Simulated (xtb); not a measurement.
C3H12Si3, SMILES [SiH3][SiH2][SiH]1CCC1. All values are semi-empirical tight-binding results from xtb (GFN2-xTB unless named), good for trends rather than for accurate numbers. Geometry: GFN2-xTB. The structure was generated by enumeration, and PubChem lists no compound with its InChIKey, so it may never have been made. Other conformers were not sampled.

Optimised geometry:

Bond lengths (Å): Si1–Si2 2.319, Si1–H7 1.466, Si1–H8 1.465, Si1–H9 1.466, Si2–Si3 2.317, Si2–H10 1.474, Si2–H11 1.473, Si3–C4 1.921, Si3–C6 1.920, Si3–H12 1.475, C4–C5 1.538, C4–H13 1.089, C4–H14 1.088, C5–C6 1.538, C5–H15 1.090, C5–H16 1.090, C6–H17 1.088, C6–H18 1.088. Bond angles (°): Si2–Si1–H7 111.3, Si2–Si1–H8 114.6, Si2–Si1–H9 111.6, H7–Si1–H8 106.2, H7–Si1–H9 106.4, H8–Si1–H9 106.2, Si1–Si2–Si3 115.1, Si1–Si2–H10 110.0, Si1–Si2–H11 110.3, Si3–Si2–H10 108.9, Si3–Si2–H11 108.8, H10–Si2–H11 103.1, Si2–Si3–C4 114.0, Si2–Si3–C6 114.0, Si2–Si3–H12 119.8, C4–Si3–C6 75.8, C4–Si3–H12 112.7, C6–Si3–H12 112.7, Si3–C4–C5 90.7, Si3–C4–H13 118.8, Si3–C4–H14 114.2, C5–C4–H13 113.7, C5–C4–H14 111.6, H13–C4–H14 107.2, C4–C5–C6 100.1, C4–C5–H15 110.8, C4–C5–H16 113.6, C6–C5–H15 110.8, C6–C5–H16 113.6, H15–C5–H16 107.8, Si3–C6–C5 90.7, Si3–C6–H17 114.3, Si3–C6–H18 118.6, C5–C6–H17 111.7, C5–C6–H18 113.8, H17–C6–H18 107.2.

* **orbital gap**: 3.71 eV
* **dipole moment**: 0.58 D
* **zero-point energy**: 81.6 kcal/mol
* **G − E(el) at 298.15 K (modified RRHO)**: 58.3 kcal/mol
* **static polarisability (D4 model)**: 117.8 bohr³
* **solvation energy, GFN2-xTB/ALPB(water)**: -0.9 kcal/mol
* **solvation energy, GFN2-xTB/ALPB(dmf)**: -5.8 kcal/mol

Computed atomic charges and the Wiberg bond orders between heavy atoms:
charges (e) Si1 0.37, Si2 0.29, Si3 0.39, C4 -0.17, C5 -0.06, C6 -0.17, H7 -0.12, H8 -0.11, H9 -0.12, H10 -0.13, H11 -0.14, H12 -0.09, H13 0.00, H14 0.01, H15 0.01, H16 0.01, H17 0.01, H18 0.00. Bond orders Si1–Si2 0.85, Si2–Si3 0.83, Si3–C4 0.87, C4–C5 1.03, Si3–C6 0.87, C5–C6 1.03.
